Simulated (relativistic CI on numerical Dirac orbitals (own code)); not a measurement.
## Ds36+: q coefficients and field-shift factors

These numbers are calculated, not measured: Dirac-Coulomb-Breit CI, KLI orbitals optimised for each configuration, derivatives by finite differences, unscaled Slater integrals, QED left out (own radial code, finite nucleus).

Configurations in the expansion (outside the closed core [Kr] 4d10 4f14): 5s2.5p6.5d6, 5s2.5p6.5d5.5f, 5s2.5p4.5d8, 5s2.5p6.5d5.6s, 5s.5p6.5d7, 5s2.5p6.5d4.6s2, 5p6.5d8, 5s.5p6.5d6.6s. Levels of other configurations are missing.

With x = (α/α₀)² − 1 an excitation energy changes as ω = ω₀ + qx; K = 2q/ω₀ is the relative enhancement. Terms are leading LS components, so labels can repeat. The field-shift factor is F = δν/δ⟨r²⟩ for the transition from the lowest level.

Lowest level 5s2.5p6.5d6 3F_4.

```csv
Level,ω₀ (cm⁻¹),q (cm⁻¹),F (GHz/fm²)
5s2.5p6.5d6 3P_2,18251,1907,-3.31
5s2.5p6.5d6 3P_0,65847,8423,6.54
5s2.5p6.5d6 5D_3,257215,284600,94.7
5s2.5p6.5d6 5D_4,261256,280200,95.1
5s2.5p6.5d6 5D_1,268224,284500,96.3
5s2.5p6.5d6 3G_5,285689,280000,95.8
5s2.5p6.5d6 3H_6,288741,279600,96.2
5s2.5p6.5d6 3F_2,299221,282500,90.3
5s2.5p6.5d6 3D_3,304797,282300,98.6
5s2.5p6.5d6 3P_0,324613,279400,100
5s2.5p6.5d6 3P_1,338434,285100,99.3
5s2.5p6.5d6 1G_4,342299,284500,99.7
5s2.5p6.5d6 3D_2,342511,288400,102
```

At this charge energies of transitions that change n are usually good to better than 1 %, and those within a shell (Δn = 0) to a few per cent. Terms inside the open d or f shell come out 10 to 20 % too wide with unscaled integrals.

Which transition from the lowest level has the largest |K|?

5s2.5p6.5d6 5D_3 at 257215 cm⁻¹, K = 2.21.
